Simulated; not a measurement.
Two isomers of C7H14O: A = `CCC(C)(C)C(C)=O`, B = `C[C@H]1CC[C@H](O)CC1`.

Program: an electronic-structure code. Geometries: PBE0-D4/def2-TZVP. ΔE: electronic, gas phase. CCSD(T)/CBS adds triple-zeta CCSD(T) − MP2 to the extrapolated MP2 energy (def2 sets, frozen cores). DFT in def2-TZVPP. B3LYP here is the variant with VWN-RPA as its local correlation; programs differ in this. Each species was taken in one conformer, which may not be the lowest.

Q: Which is lower in electronic energy at CCSD(T)/CBS, and by how much? (Best estimate.)

A: The calculation gave: B, by 23.0 kJ/mol.

Q: Give E(B) − E(A) in kJ/mol with B3LYP, MP2/def2-TZVPP, CCSD/def2-TZVPP, CCSD(T)/def2-TZVPP, HF/def2-TZVPP, PBE-D4, CCSD(T)/def2-SVP. (Estimate.)

A: Computed: B3LYP -9.0, MP2/def2-TZVPP -22.2, CCSD/def2-TZVPP -22.8, CCSD(T)/def2-TZVPP -18.6, HF/def2-TZVPP -13.1, PBE-D4 -16.1, CCSD(T)/def2-SVP -8.8. None reverses the order clearly.

Largest T1 diagnostic: 0.012.

From r2SCAN to r2SCAN0 (25 % exact exchange), in def2-TZVPP and without D4, E(B) − E(A) moves by −12.8 kJ/mol. Leaving LDA and LC-ωPBE aside and taking each functional with its dispersion term where it has one, the values, not all of them listed here, spread over 42.2 kJ/mol, from PBE-QIDH to BLYP-D4. LDA lies −29.3 kJ/mol from PBE without D4.

Wall times of runs on species here (22 atoms): PBE0-D4/def2-TZVPP single point (2 runs), 2.1 to 4.3 s each; CCSD(T)/def2-SVP single point (2 runs), 2.3 to 6 s each; LC-wPBE/def2-TZVPP single point (2 runs), 2.4 to 9 s each; CCSD(T)/def2-TZVPP single point (2 runs), 25 to 42 s each. They ran on one NVIDIA H100 GPU, with 2 threads of AMD EPYC 7R13. The hosts and some GPUs were shared, and the program was a development build.
